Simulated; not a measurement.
Total energies of ZrCp2(CN)2 (C₁₂H₁₀N₂Zr) from the program at PBE0-D4/def2-TZVP, gas phase (1 Eh = 27.2114 eV = 2625.5 kJ/mol). The reference geometry is relaxed at PBE-D4/def2-SVP.

Cartesian coordinates in Å:
```
Zr 0.385 -0.105 -0.081
C -1.906 -0.183 -1.084
C -1.330 -1.466 -1.311
C -0.234 -1.304 -2.214
C -0.134 0.077 -2.545
C -1.158 0.776 -1.833
H -2.779 0.030 -0.454
H -1.657 -2.414 -0.866
H 0.422 -2.105 -2.574
H 0.607 0.530 -3.212
H -1.343 1.857 -1.874
C -0.782 1.360 1.556
C 0.593 1.718 1.655
C 1.305 0.592 2.170
C 0.367 -0.452 2.421
C -0.923 0.013 2.027
H -1.592 2.012 1.209
H 1.037 2.677 1.365
H 2.389 0.535 2.326
H 0.602 -1.443 2.824
H -1.860 -0.551 2.105
C 1.311 -2.125 0.222
N 1.822 -3.179 0.359
C 1.994 1.233 -0.890
N 2.864 1.916 -1.301
```

```tsv
state	geometry	energy (Eh)
charge 0 singlet	reference	-619.47029
charge 1 doublet	reference	-619.12829
charge 1 doublet	relaxed at PBE-D4/def2-SVP	-619.13359
charge -1 doublet	reference	-619.53114
charge -1 doublet	relaxed at PBE-D4/def2-SVP	-619.53584
free Zr atom (triplet)	–	-46.88229
free C atom (triplet)	–	-37.80537
free H atom (doublet)	–	-0.50104
free N atom (quartet)	–	-54.54382
```

In the def2 sets Zr takes a core potential; there is no spin–orbit coupling. Single mean-field runs in def2-TZVP are fitted with def2-universal-jkfit.

**Question.** Work out the vertical ionisation energy to the doublet.

**Answer.** E(charge 1 doublet) − E(charge 0 singlet) = -619.12829 − (-619.47029) = 0.34200 Eh = 9.31 eV. For comparison, −ε of the highest occupied level is 7.83 eV at this level, 1.48 eV less.

**Question.** Work out the vertical electron affinity, to the doublet.

**Answer.** E(charge 0 singlet) − E(charge -1 doublet) = -619.47029 − (-619.53114) = 0.06085 Eh = 1.66 eV. The basis lacks diffuse functions, which makes affinities too small.

**Question.** Give the fundamental gap IE − EA, the Mulliken electronegativity (IE + EA)/2 and the hardness (IE − EA)/2.

**Answer.** From the values in Eh: IE − EA = 0.34200 − 0.06085 = 0.28115 Eh = 7.65 eV; (IE + EA)/2 = 5.48 eV; (IE − EA)/2 = 3.83 eV. The HOMO–LUMO gap of the same run is 4.87 eV, 2.78 eV smaller than the fundamental gap.

**Question.** How much does the charge 1 doublet relax, and what is the adiabatic ionisation energy?

**Answer.** Relaxation: -619.12829 − (-619.13359) = 0.00530 Eh = 0.14 eV. Adiabatic ionisation energy: 0.33670 Eh = 9.16 eV, without zero-point energy. 

**Question.** How much does the charge -1 doublet relax, and what is the adiabatic electron affinity?

**Answer.** Relaxation: -619.53114 − (-619.53584) = 0.00470 Eh = 0.13 eV. Adiabatic electron affinity: 0.06555 Eh = 1.78 eV, without zero-point energy. 

**Question.** What is the binding energy per atom against free atoms?

**Answer.** Atoms: 1 × (-46.88229) + 12 × (-37.80537) + 10 × (-0.50104) + 2 × (-54.54382) = -614.64477 Eh. Binding: -614.64477 − (-619.47029) = 4.82552 Eh = 131.31 eV, or 5.25 eV for each of 25 atoms (no zero-point energy, no counterpoise term).

Cost: 5 timed runs behind this (PBE0-D4/def2-TZVP single point; inputs of 25 atoms) took 6 to 9.5 s of wall time each (median 7.5 s), on one NVIDIA H100 GPU, with 2 threads of AMD EPYC 7R13. Launch command: `dft run in.yaml --threads 2 --pin off --events-out ev --progress --plain --max-ram 32768MiB --backend cuda --devices 0, --max-vram 18GiB`. The hosts and some GPUs were shared, so the times are rough. The program was a development build.
